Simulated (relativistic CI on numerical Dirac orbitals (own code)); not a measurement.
**Electric-dipole transitions in Cm93+**

Computed by Dirac-Coulomb-Breit CI, KLI orbitals optimised for each configuration, a model potential for QED, unscaled Slater integrals (own radial code, finite nucleus).

Configuration list (outside the closed core 1s2): 2s, 2p, 3s, 3p, 3d, 4s, 4p, 4d, 4f, 5s, 5p, 5d, 5f, 5g. Levels of other configurations are missing.

```csv
λ vac (nm),Lower,Upper,A (s⁻¹),gf,Branching (%)
0.04369,2p 2P°_1/2 [2],4d 2D_3/2 [12],1.89e+15,2.16e-01,71.3
0.04745,2p 2P°_3/2 [3],5d 2D_5/2 [21],7.41e+14,1.50e-01,65.1
0.05304,2p 2P°_3/2 [3],4d 2D_5/2 [14],1.62e+15,4.10e-01,74.2
0.05495,2s 2S_1/2 [1],3p 2P°_3/2 [6],1.22e+15,2.20e-01,96.7
0.05568,2p 2P°_1/2 [2],3d 2D_3/2 [7],5.11e+15,9.50e-01,85.1
0.05899,2s 2S_1/2 [1],3p 2P°_1/2 [5],2.61e+15,2.72e-01,99.4
0.07091,2p 2P°_3/2 [3],3d 2D_5/2 [8],4.95e+15,2.24e+00,98.5
0.07249,2p 2P°_3/2 [3],3d 2D_3/2 [7],8.15e+14,2.57e-01,13.6
0.08013,2p 2P°_3/2 [3],3s 2S_1/2 [4],9.83e+14,1.89e-01,79.3
0.11814,3p 2P°_1/2 [5],5d 2D_3/2 [19],2.33e+14,1.95e-01,16.8
0.13725,3p 2P°_3/2 [6],5d 2D_5/2 [21],2.71e+14,4.60e-01,23.9
0.13740,3d 2D_3/2 [7],5f 2F°_5/2 [20],3.65e+14,6.20e-01,58.7
0.14281,3d 2D_5/2 [8],5f 2F°_7/2 [23],3.56e+14,8.70e-01,60.9
0.16025,3s 2S_1/2 [4],4p 2P°_3/2 [11],1.26e+14,1.94e-01,15.5
0.16178,3p 2P°_1/2 [5],4d 2D_3/2 [12],3.95e+14,6.20e-01,14.9
0.17478,3s 2S_1/2 [4],4p 2P°_1/2 [10],3.34e+14,3.05e-01,22.3
0.19738,3p 2P°_3/2 [6],4d 2D_5/2 [14],5.40e+14,1.89e+00,24.7
0.19770,3d 2D_3/2 [7],4f 2F°_5/2 [13],1.06e+15,3.74e+00,90.1
0.20262,3p 2P°_3/2 [6],4d 2D_3/2 [12],9.82e+13,2.42e-01,3.7
0.20778,3d 2D_5/2 [8],4f 2F°_7/2 [15],1.07e+15,5.54e+00,96.1
0.21049,3d 2D_5/2 [8],4f 2F°_5/2 [13],6.99e+13,2.78e-01,5.9
0.22670,2s 2S_1/2 [1],2p 2P°_3/2 [3],1.41e+14,4.33e-01,99.6
0.22787,3p 2P°_3/2 [6],4s 2S_1/2 [9],2.64e+14,4.10e-01,32.9
0.35640,4p 2P°_1/2 [10],5d 2D_3/2 [19],6.58e+13,5.01e-01,4.7
0.38963,4s 2S_1/2 [9],5p 2P°_1/2 [17],7.55e+13,3.44e-01,8.8
0.42476,4p 2P°_3/2 [11],5d 2D_5/2 [21],1.10e+14,1.79e+00,9.7
0.42543,4d 2D_3/2 [12],5f 2F°_5/2 [20],1.92e+14,3.12e+00,30.8
0.43722,4p 2P°_3/2 [11],5d 2D_3/2 [19],2.10e+13,2.41e-01,1.5
0.44413,4f 2F°_5/2 [13],5g 2G_7/2 [22],3.28e+14,7.77e+00,94.1
0.44415,4d 2D_5/2 [14],5f 2F°_7/2 [23],2.02e+14,4.77e+00,34.5
0.45281,4f 2F°_7/2 [15],5g 2G_9/2 [24],3.31e+14,1.02e+01,97.5
0.45668,4f 2F°_7/2 [15],5g 2G_7/2 [22],1.16e+13,2.91e-01,3.3
0.49514,4d 2D_3/2 [12],5p 2P°_1/2 [17],4.47e+13,3.29e-01,5.2
0.49722,4p 2P°_3/2 [11],5s 2S_1/2 [16],8.67e+13,6.43e-01,17.8
0.76423,3s 2S_1/2 [4],3p 2P°_3/2 [6],2.28e+13,7.98e-01,1.8
0.79754,3p 2P°_1/2 [5],3d 2D_3/2 [7],1.37e+13,5.23e-01,0.2
1.8407,4s 2S_1/2 [9],4p 2P°_3/2 [11],5.58e+12,1.13e+00,0.7
1.9146,4p 2P°_1/2 [10],4d 2D_3/2 [12],4.25e+12,9.35e-01,0.2
3.1714,3p 2P°_3/2 [6],3d 2D_5/2 [8],2.76e+11,2.50e-01,0.0
3.6487,5s 2S_1/2 [16],5p 2P°_3/2 [18],1.82e+12,1.45e+00,0.4
3.7894,5p 2P°_1/2 [17],5d 2D_3/2 [19],1.50e+12,1.29e+00,0.1
7.4332,4p 2P°_3/2 [11],4d 2D_5/2 [14],9.21e+10,4.58e-01,0.0
7.6478,4d 2D_3/2 [12],4f 2F°_5/2 [13],5.01e+10,2.63e-01,0.0
14.494,5p 2P°_3/2 [18],5d 2D_5/2 [21],3.41e+10,6.45e-01,0.0
14.918,5d 2D_3/2 [19],5f 2F°_5/2 [20],2.42e+10,4.84e-01,0.0
```

Terms are leading LS components. Brackets give the number of a level in order of energy, since labels repeat. The list gives strong lines, with weight on those to low levels, without lines whose two gauges differ by over a factor of 2.5. Levels whose partners in the same complex of configurations lie outside the list can be far off, and so can their lines. Rates are taken at the computed energies, electric ones in the length gauge.

At this charge energies of transitions that change n are usually good to better than 1 %, and those within a shell (Δn = 0) to a few per cent.

The run behind this needed 0.66 s of wall time on one thread (processor not recorded).
